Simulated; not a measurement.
Consider the formal exchange of groups at the Si–S bond: `CCS[SiH2]Cl` + `CCO` → `OCC[SiH2]Cl` + `CCS`.

Computed with an electronic-structure code on PBE0-D4/def2-TZVP structures; ΔE is electronic, products minus reactants. CBS: MP2 limit from def2 TZ/QZ plus the TZ coupled-cluster correction, frozen cores. Functionals use def2-TZVPP. Each species was taken in one conformer, which may not be the lowest.

| species | PBE-D4 energy (Eh) |
| --- | --- |
| `CCS[SiH2]Cl` | -1227.83842 |
| `CCO` | -154.91192 |
| `OCC[SiH2]Cl` | -904.95134 |
| `CCS` | -477.77312 |

Problem. Work out ΔE.

Solution. ΔE = (-904.95134) + (-477.77312) − (-1227.83842) − (-154.91192) = 0.02588 Eh = +67.9 kJ/mol. CCSD(T)/CBS gives +64.7 kJ/mol.

Largest T1 diagnostic among the species: 0.010.

The D4 term adds +4.3 kJ/mol with B3LYP and +2.4 kJ/mol with PBE0; it sums over pairs of atoms, weighted by their polarisabilities, and B3LYP, whose exchange is more repulsive, gets the larger term.

B3LYP here is the variant with VWN-RPA as its local correlation; programs differ in this.

Wall times of runs on species here (9 to 12 atoms): PBE-D4/def2-TZVPP single point (4 runs), 1.7 to 3.1 s each; CCSD(T)/def2-TZVPP single point (4 runs), 15 s to 4.1 min each. They ran on 2 to 4 threads of various Arm Neoverse and Intel Xeon processors (where recorded). Some hosts were shared with other jobs. The program was a development build.
